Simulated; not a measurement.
Reactions of C4H7F, SMILES `C=CC(C)F`.

Calculated with an electronic-structure code (gas phase, PBE0-D4/def2-TZVP geometries, no zero-point term in ΔE). CBS: MP2 limit from def2 TZ/QZ plus the TZ coupled-cluster correction, frozen cores. This one scheme is used for every species, atoms too. For atomizations the MP2-based limit and the directly extrapolated one differ by several kJ/mol either way, and by 10 to 25 for some Ge, Se and Sn compounds, so smaller differences from it don't rank the levels. Functionals use def2-TZVPP. Open shells (•) are unrestricted, without spin–orbit coupling. Spin–orbit coupling would lower the free atoms: a little for C, F. Elements past krypton have def2 core potentials. Bonds to Ge, W are less sure, by a few kJ/mol each and by 10 to 20 or more in all where they break to atoms, as the def2 sets lack core-valence functions. Scalar relativity is left out up to krypton. One conformer a species, not always the lowest.

```
                                                                        reaction  r2SCAN-D4 (kJ/mol)  CCSD/CBS(def2) (kJ/mol)  CCSD(T)/CBS(def2) (kJ/mol)
                                                   `C=CC(C)F` → 4 C• + F• + 7 H•                4890                     4806                        4873
`C=CC(C)F` + `C[N]=[W]([OH])(=[N]C)[O]C` → `C[N]=[W](=[N]C)([O]C)[O]C` + `C=CCF`                  67                       70                          70
                                                 `C=CC(C)F` + H₂ → `C=CCC` + H–F                 -74                      -93                         -90
                                                 `C=CC(C)F` + H₂ → `C=CCF` + CH₄                 -50                      -53                         -49
                                 `C=CC(C)F` + `[SiH3]S` → `CC(F)S[SiH3]` + `C=C`                  25                       28                          25
                  `C=CC(C)F` + `[SiH3][GeH2][SH]` → `C[S][GeH2][SiH3]` + `C=CCF`                  29                       31                          29
                                        `C=CC(C)F` → `C=CCF` + `[CH2]` (triplet)                 432                      443                         454
                                                       `C=CC(C)F` → `C/C=C(/C)F`                 -26                      -16                         -16
               `C=CC(C)F` + `[CH3][AlH][CH3]` → `C=[CH][Al]([CH3])[CH3]` + `CCF`                 -28                      -30                         -30
                                           `C=CC(C)F` + `BN` → `BNC(C)F` + `C=C`                  14                       12                          12
```

Largest T1 diagnostic: 0.018, for `C[N]=[W]([OH])(=[N]C)[O]C`.

Wall times of runs on species here (2 to 21 atoms): PBE0-D4/def2-TZVPP single point (20 runs), 0.05 to 13 s each on 2 to 4 threads, plus one NVIDIA H100 GPU for 2 of the runs; r2SCAN-D4/def2-TZVPP single point (20 runs), 0.2 to 12 s each on 2 to 4 threads, plus one NVIDIA H100 GPU for 2 of the runs; PBE0-D4/def2-TZVP relaxation (20 runs), 0.15 s to 2.4 min each on 2 to 4 threads, plus one NVIDIA H100 GPU for 2 of the runs; CCSD(T)/def2-TZVPP single point (20 runs), 0.1 s to 4.6 min each on 2 to 4 threads, plus one NVIDIA H100 GPU for 3 of the runs; PBE0-D4/def2-TZVP vibrational analysis (16 runs), 0.15 s to 2.8 min each on 2 to 4 threads. They ran on various AMD EPYC, Arm Neoverse and Intel Xeon processors (where recorded). Some hosts and some GPUs were shared, and the program was a development build.
